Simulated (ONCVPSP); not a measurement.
Cutoff test, U (Z = 92), ONCV

| Quantity | Value |
| --- | --- |
| Element | uranium |
| Generator | ONCVPSP 4.0.1 |
| Type | optimised norm-conserving Vanderbilt (ONCV) |
| Functional | PBE |
| Relativity | scalar-relativistic |
| Frozen core | [Xe] 4f14 5d10 |
| Valence charge | 14 |
| Reference configuration | 5f3 6s2 6p6 6d1 7s2 |
| Partial waves | 6s+7s: rc 2.60 bohr, ncon 4, nbas 8, qcut 3.6 1/bohr, 2 projectors; 6p: rc 3.00 bohr, ncon 4, nbas 7, qcut 4 1/bohr, 2 projectors, debl 2.1 Ha; 6d: rc 3.75 bohr, ncon 4, nbas 8, qcut 4.6 1/bohr, 2 projectors, debl 0.4 Ha; 5f: rc 1.80 bohr, ncon 4, nbas 9, qcut 7.8 1/bohr, 2 projectors, debl 0.8 Ha |
| Local potential | polynomial inside 1.40 bohr (lpopt 5, dvloc0 0 Ha) |
| Core correction | Teter function, fcfact 3, rcfact 1.45 |

Question: For each optimised wave give the share of its norm inside rc, the residual kinetic energy above qcut (Ha) and the cutoffs (Ha) for errors of 10, 1, 0.1 and 0.01 mHa per electron.

Answer:

```json
{"wave": "6s", "norm inside rc": "0.980", "residual KE": "1.3e-04", "10 mHa": "2.3", "1 mHa": "3.3", "0.1 mHa": "7.8", "0.01 mHa": "25.4"}
{"wave": "7s", "norm inside rc": "0.118", "residual KE": "3.4e-04", "10 mHa": "2.0", "1 mHa": "5.0", "0.1 mHa": "12.0", "0.01 mHa": "32.3"}
{"wave": "6p", "norm inside rc": "0.957", "residual KE": "2.0e-07", "10 mHa": "3.7", "1 mHa": "4.9", "0.1 mHa": "6.0", "0.01 mHa": "6.7"}
{"wave": "p projector 2", "norm inside rc": "0.166", "residual KE": "7.2e-05", "10 mHa": "3.7", "1 mHa": "4.9", "0.1 mHa": "6.4", "0.01 mHa": "20.0"}
{"wave": "6d", "norm inside rc": "0.699", "residual KE": "1.7e-09", "10 mHa": "3.4", "1 mHa": "5.0", "0.1 mHa": "6.3", "0.01 mHa": "7.4"}
{"wave": "d projector 2", "norm inside rc": "0.251", "residual KE": "2.1e-09", "10 mHa": "3.6", "1 mHa": "5.1", "0.1 mHa": "6.4", "0.01 mHa": "7.6"}
{"wave": "5f", "norm inside rc": "0.741", "residual KE": "4.3e-04", "10 mHa": "24.8", "1 mHa": "29.0", "0.1 mHa": "72.6", "0.01 mHa": "110.6"}
{"wave": "f projector 2", "norm inside rc": "0.103", "residual KE": "2.4e-04", "10 mHa": "23.1", "1 mHa": "28.0", "0.1 mHa": "34.8", "0.01 mHa": "66.3"}
```

The occupied waves need 29 Ha and 73 Ha for 1 and 0.1 mHa. Note: ghosts flagged at negative energy: s at -53.0 eV; GHOST(+) flagged for p at 43.7 eV, d at 69.0 eV. A true bound ghost makes a file unfit for plane-wave use. 2 of 4 tests not solved or not reliable.

Time and hardware: the ONCVPSP run behind this needed 5.7 s of wall time on one thread (processor not recorded).
